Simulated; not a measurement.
Reactions of CH6AlClSi (`[CH3][AlH][SiH2]Cl`).

Isolated molecules relaxed with PBE0-D4/def2-TZVP; ΔE leaves out vibrations. CCSD(T)/CBS adds triple-zeta CCSD(T) − MP2 to the extrapolated MP2 energy (def2 sets, frozen cores). This one scheme is used for every species. Functionals use def2-TZVPP. B3LYP here is the variant with VWN-RPA as its local correlation; programs differ in this. Elements past krypton have def2 core potentials. For Br, I, Na, Sn, Te outer-core shells are correlated without core-valence functions, which leaves a few kJ/mol of doubt a bond. Scalar relativity is left out up to krypton. One conformer a species, not always the lowest. Close contacts that the SMILES don't draw, and that count in the energies: Cl···Al 2.59 Å in `[OH][Al]([F])[CH2]Cl`.

```tsv
reaction	CCSD(T)/CBS(def2) (kJ/mol)
`[CH3][AlH][SiH2]Cl` + `CC1CC1` → `CC1(C)CC1` + `[AlH2][SiH2]Cl`	36
`[CH3][AlH][SiH2]Cl` + `[SiH3][Te]CCl` → `[CH3][AlH][Te][SiH3]` + `ClC[SiH2]Cl`	-176
`[CH3][AlH][SiH2]Cl` + `OC(O)[SiH3]` → `OC([SiH3])[SiH2]Cl` + `[CH3][AlH][OH]`	-200
`[CH3][AlH][SiH2]Cl` + `[CH3][Al]([OH])[F]` → `[CH3][AlH][SiH3]` + `[OH][Al]([F])[CH2]Cl`	170
`[CH3][AlH][SiH2]Cl` + CH₃OH → `CO[SiH2][AlH][CH3]` + HCl	?
`[CH3][AlH][SiH2]Cl` + `C=CCO` → `C=[CH][AlH][SiH2]Cl` + `CCO`	1
`[CH3][AlH][SiH2]Cl` + HBr → `[CH3][AlH][Br]` + `[SiH3]Cl`	-173
`[CH3][AlH][SiH2]Cl` + `[SnH3][c]1ccccc1` → `[CH3][AlH][SiH2][SnH3]` + `Clc1ccccc1`	?
`[CH3][AlH][SiH2]Cl` + `[Na][SH]` → `[AlH2][SiH2]Cl` + `C[S][Na]`	89
`[CH3][AlH][SiH2]Cl` + `Ic1ccccc1` → `Cl[SiH2]I` + `[CH3][AlH][c]1ccccc1`	?
```

Problem. Fill in the missing values. (Estimate.)

Solution. The calculation gave: `[CH3][AlH][SiH2]Cl` + CH₃OH → `CO[SiH2][AlH][CH3]` + HCl: +18.0 kJ/mol; `[CH3][AlH][SiH2]Cl` + `[SnH3][c]1ccccc1` → `[CH3][AlH][SiH2][SnH3]` + `Clc1ccccc1`: +88.6 kJ/mol; `[CH3][AlH][SiH2]Cl` + `Ic1ccccc1` → `Cl[SiH2]I` + `[CH3][AlH][c]1ccccc1`: -131.7 kJ/mol.

Largest T1 diagnostic: 0.013, for `[CH3][AlH][SiH2][SnH3]`.

Wall times of runs on species here (2 to 17 atoms): PBE0-D4/def2-TZVPP single point (30 runs), 0.2 to 28 s each on 2 to 4 threads, plus one NVIDIA H100 GPU for 4 of the runs; PBE0-D4/def2-TZVP vibrational analysis (25 runs), 1.5 s to 5.8 min each on 2 to 4 threads, plus one NVIDIA H100 GPU for 3 of the runs. They ran on various AMD EPYC, Arm Neoverse and Intel Xeon processors (where recorded). Some hosts and some GPUs were shared, and the program was a development build.
